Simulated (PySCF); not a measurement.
C4H5F3O2S.
Atom-mapped SMILES: `[CH2:1]=[C:2]([C:3]([F:4])([F:5])[F:6])[S:7]([CH3:8])(=[O:9])=[O:10]` (hydrogens: H11, H12 on C1; H13, H14, H15 on C8)

Computed geometry: GFN2-xTB, gas phase.

Some entries are withheld. Bonds in one row agree within 0.01 Å.

| coordinate | value |
| --- | --- |
| C1=C2 | 1.317 Å |
| C2–C3 | 1.494 Å |
| C3–F4, C3–F5 | ? |
| C3–F6 | ? |
| C2–S7 | 1.824 Å |
| S7–C8 | ? |
| S7=O9, S7=O10 | 1.431 Å |
| C1–H11 | 1.078 Å |
| C1–H12 | 1.079 Å |
| C8–H13, C8–H14, C8–H15 | 1.082 Å |
| C1–C2–C3 | 124.6° |
| C1–C2–S7 | 120.4° |
| C3–C2–S7 | ? |
| C2–C3–F4 | 112.4° |
| C2–C3–F6 | 112.8° |
| F4–C3–F5 | 105.9° |
| F5–C3–F6 | 107.1° |
| C2–S7–C8 | ? |
| C2–S7–O9 | 108.0° |
| C2–S7–O10 | 106.1° |
| C8–S7–O9 | 109.9° |
| O9–S7–O10 | ? |

**Question.** Estimate the withheld lengths and angles.

**Answer.** 
- C3–F4, C3–F5 = 1.344 Å, drawn single (CF3 carbon to fluorine of a CF3 group); 0.01 Å above the sum of covalent radii, 1.33 Å.
- C3–F6 = 1.333 Å, drawn single (CF3 carbon to fluorine of a CF3 group); equal to the sum of covalent radii, 1.33 Å.
- S7–C8 = 1.808 Å, drawn single (sulfonyl sulfur to S-methyl carbon); equal to the sum of covalent radii, 1.81 Å.
- C3–C2–S7 = 114.8°, at the fully substituted alkene carbon; the outer atoms are 2.801 Å apart.
- C2–S7–C8 = 104.2°, at the sulfonyl sulfur; the outer atoms are 2.866 Å apart.
- O9–S7–O10 = 119.0°, at the sulfonyl sulfur; the outer atoms are 2.466 Å apart.

Radii are Cordero's, carbon taken as 0.76, 0.73 or 0.69 Å for four, three, and two or fewer neighbours.

GFN2-xTB frequencies: not computed here. The numbers are those of one conformer (C1–C2–S7–C8 104°).

Cost: the PBE0/pcSseg-1 NMR shielding run behind this (15 atoms in its input) took 33 s on one thread (processor not recorded).
